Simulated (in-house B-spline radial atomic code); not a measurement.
No+: [Ar] (3d3/2)3 (3d5/2)6 4s2 4p6 4d10 4f14 5s2 5p6 5d10 5f14 6s2 6p6 7s2 (with a hole in an inner shell)

All numbers are computed (Dirac-Hartree-Fock, average of the jj configuration; Fermi nucleus of rms radius 5.89892 fm) with a radial B-spline atomic code at the basis-set limit, not measured.

Effective charges: Z_r = [3n² - l(l+1)]/(2<r>) from the radius, Z_e = n√(-2ε) from the energy, and Slater's rules. Values are occupation-weighted means over j. An effective charge above Z reflects the relativistic contraction of the inner shells.

```json
{"shell": "1s", "electrons": "2", "ε (eV)": "-150550", "<r> (bohr)": "0.01162", "Z_r": "129.09", "Z_e": "105.19", "Slater": "101.70"}
{"shell": "2s", "electrons": "2", "ε (eV)": "-29619", "<r> (bohr)": "0.04781", "Z_r": "125.50", "Z_e": "93.32", "Slater": "97.85"}
{"shell": "2p", "electrons": "6", "ε (eV)": "-24326", "<r> (bohr)": "0.04585", "Z_r": "109.06", "Z_e": "84.57", "Slater": "97.85"}
{"shell": "3s", "electrons": "2", "ε (eV)": "-7869.3", "<r> (bohr)": "0.1249", "Z_r": "108.08", "Z_e": "72.15", "Slater": "90.75"}
{"shell": "3p", "electrons": "6", "ε (eV)": "-6388.2", "<r> (bohr)": "0.1303", "Z_r": "95.93", "Z_e": "65.01", "Slater": "90.75"}
{"shell": "3d", "electrons": "9", "ε (eV)": "-5009.2", "<r> (bohr)": "0.1217", "Z_r": "86.29", "Z_e": "57.56", "Slater": "81.20"}
{"shell": "4s", "electrons": "2", "ε (eV)": "-2192.1", "<r> (bohr)": "0.2683", "Z_r": "89.46", "Z_e": "50.77", "Slater": "75.10"}
{"shell": "4p", "electrons": "6", "ε (eV)": "-1694.1", "<r> (bohr)": "0.29", "Z_r": "79.31", "Z_e": "44.63", "Slater": "75.10"}
{"shell": "4d", "electrons": "10", "ε (eV)": "-1178.1", "<r> (bohr)": "0.3015", "Z_r": "69.64", "Z_e": "37.22", "Slater": "63.85"}
{"shell": "4f", "electrons": "14", "ε (eV)": "-707.09", "<r> (bohr)": "0.2894", "Z_r": "62.19", "Z_e": "28.84", "Slater": "52.45"}
{"shell": "5s", "electrons": "2", "ε (eV)": "-536.49", "<r> (bohr)": "0.5451", "Z_r": "68.79", "Z_e": "31.40", "Slater": "45.35"}
{"shell": "5p", "electrons": "6", "ε (eV)": "-370.83", "<r> (bohr)": "0.6123", "Z_r": "59.61", "Z_e": "26.10", "Slater": "45.35"}
{"shell": "5d", "electrons": "10", "ε (eV)": "-189.63", "<r> (bohr)": "0.71", "Z_r": "48.59", "Z_e": "18.67", "Slater": "31.85"}
{"shell": "6s", "electrons": "2", "ε (eV)": "-89.854", "<r> (bohr)": "1.203", "Z_r": "44.89", "Z_e": "15.42", "Slater": "13.35"}
{"shell": "6p", "electrons": "6", "ε (eV)": "-46.839", "<r> (bohr)": "1.503", "Z_r": "35.27", "Z_e": "11.13", "Slater": "13.35"}
{"shell": "5f", "electrons": "14", "ε (eV)": "-29.814", "<r> (bohr)": "0.9707", "Z_r": "32.45", "Z_e": "7.40", "Slater": "20.45"}
{"shell": "7s", "electrons": "2", "ε (eV)": "-13.152", "<r> (bohr)": "3.359", "Z_r": "21.88", "Z_e": "6.88", "Slater": "3.85"}
```

The least bound orbital is 7s1/2 at -13.15 eV, and it is also the most diffuse (<r> = 3.359 bohr). The part-filled 3d shell lies below the filled 7s shell in orbital energy.

For the 1s electron the small component carries 16.3 % of the norm, the zero-frequency Breit interaction raises the level by 739.7 eV, self-energy by 541.2 eV, and vacuum polarisation lowers it by 159.3 eV.

Timing: the calculation behind this took 2.1 s of wall time on one thread (processor not recorded).
